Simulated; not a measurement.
Consider the formal exchange of groups at the Se–B bond: `C[Se]BF` + `BCl` → `C[Se]BCl` + `BF`.

Program: an electronic-structure code. Geometries: PBE0-D4/def2-TZVP. ΔE: electronic, gas phase. CBS: MP2 limit from def2 TZ/QZ plus the TZ coupled-cluster correction, frozen cores. This one scheme is used for every species. Functionals use def2-TZVPP. For Se outer-core shells are correlated without core-valence functions, which leaves a few kJ/mol of doubt a bond. Scalar relativity is left out up to krypton. Each species was taken in one conformer, which may not be the lowest.

`C[Se]BF`:

```xyz
8

C     0.595   -1.165    0.143
Se    0.492    0.281   -1.162
B    -0.714    1.438   -0.213
F    -1.069    2.588   -0.762
H    -0.040   -0.923    0.993
H     0.255   -2.084   -0.328
H     1.628   -1.272    0.467
H    -1.147    1.136    0.862
```

`BCl`:

Cartesian coordinates in Å:
```
B 0.104 0.043 -0.104
Cl -1.072 -0.444 1.073
H 0.670 -0.806 -0.716
H 0.298 1.207 -0.253
```

`C[Se]BCl`:

```xyz
8

C     0.773    0.626   -0.948
Se    0.655    0.394    0.986
B    -0.886   -0.718    1.090
Cl   -1.464   -1.250    2.650
H     1.731    0.239   -1.287
H    -0.041    0.080   -1.420
H     0.696    1.686   -1.177
H    -1.463   -1.057    0.105
```

`BF`:

Cartesian coordinates in Å:
```
B 0.015 0.016 0.045
F -0.372 -0.414 -1.138
H -0.776 -0.033 0.943
H 1.133 0.431 0.150
```

```json
{"species": "`C[Se]BF`", "RPA@PBE/def2-TZVPP energy (Eh)": "-2565.51902"}
{"species": "`BCl`", "RPA@PBE/def2-TZVPP energy (Eh)": "-485.89045"}
{"species": "`C[Se]BCl`", "RPA@PBE/def2-TZVPP energy (Eh)": "-2925.47608"}
{"species": "`BF`", "RPA@PBE/def2-TZVPP energy (Eh)": "-125.93591"}
```

(1) Work out ΔE.

(2) What do rigid-rotor, harmonic-oscillator terms from PBE0-D4/def2-TZVP frequencies (298.15 K, 1 bar) make of the CCSD(T)/CBS value? (Best estimate.)

Largest T1 diagnostic among the species: 0.013.

## Answers

(1) ΔE = (-2925.47608) + (-125.93591) − (-2565.51902) − (-485.89045) = -0.00252 Eh = -6.6 kJ/mol. CCSD(T)/CBS gives -7.4 kJ/mol.

(2) The calculation gave: ΔZPE = -0.3 kJ/mol, ΔH = -7.1 kJ/mol, ΔS = 1 J/(mol·K), ΔG = -7.5 kJ/mol.

Leaving LDA and LC-ωPBE aside and taking each functional with its dispersion term where it has one, the values, not all of them listed here, spread over 3.3 kJ/mol, from revPBE-D4 to B97M-V. In def2-TZVPP, CCSD(T) changes the Hartree–Fock value by −5.3 kJ/mol (the triples alone add −1.2 kJ/mol) and MP2 changes it by −8.7 kJ/mol.

Wall times of runs on species here (4 to 8 atoms): revPBE-D4/def2-TZVPP single point (4 runs), 0.3 to 1.6 s each on 2 to 4 threads; PBE-D4/def2-TZVPP single point (4 runs), 0.4 to 2.2 s each on 2 to 4 threads; LC-wPBE/def2-TZVPP single point, 2 s on 4 threads; B97M-V/def2-TZVPP single point (4 runs), 1.1 to 7 s each on 2 to 4 threads; CCSD(T)/def2-TZVPP single point (4 runs), 0.8 to 75 s each on 2 to 4 threads; PBE0-D4/def2-TZVP vibrational analysis (4 runs), 2.1 to 93 s each on 2 to 4 threads. The processor was Arm Neoverse V1 (where recorded). Some hosts were shared, and the program was a development build.
